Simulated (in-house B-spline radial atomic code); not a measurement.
The numbers below are computed, except where a source is named.
# C6 from the polarisability at imaginary frequency: Fl III (Fl2+)

wB97X linear response of the closed shell [Rn] 5f14 6d10 7s2, from an all-electron radial atomic-structure program (B-spline basis); scalar-relativistic (spin-free one-electron X2C), finite nucleus, no spin-orbit coupling; shells from n = 5 respond.

The dispersion coefficient of two like species is C6 = (3/π) ∫ α(iu)² du from 0 to ∞.

```
u (hartree)  α(iu) (bohr³)
          0          12.76
      0.156          12.25
      0.364          10.54
      0.624          8.291
       1.04          5.758
       1.56          3.927
       2.34           2.48
       3.64          1.403
        5.2         0.8561
       7.79         0.4749
         13         0.2123
         26        0.06426
```

**Question.** Fit one oscillator, α(iu) = α(0)/(1 + u²/ω²), through u = 0.624 and estimate C6.

**Answer.** From α(0)/α(iu) − 1 = 12.76/8.291 − 1 = 0.5390, ω = u/√0.5390 = 0.8499 hartree (23.1 eV). London's formula gives C6 = (3/4) α(0)² ω = 0.75 × 12.76² × 0.8499 = 103.8 hartree·bohr⁶, and the oscillator holds f = α(0) ω² = 9.22 electrons, of a sum of oscillator strengths of 57.8.

**Question.** How does that compare with the full integral?

**Answer.** The program's quadrature over all excitations gives C6 = 117.6, so the single oscillator is off by -11.8 %. At the last point the fit gives α = 0.0136 against 0.0643: higher excitations, and deeper shells where there are any, keep the true curve higher at large u.

The run behind this took 3.9 s of wall time on one thread of AMD EPYC 9R45 (Zen 5). The host was shared with other jobs, which can slow a run.
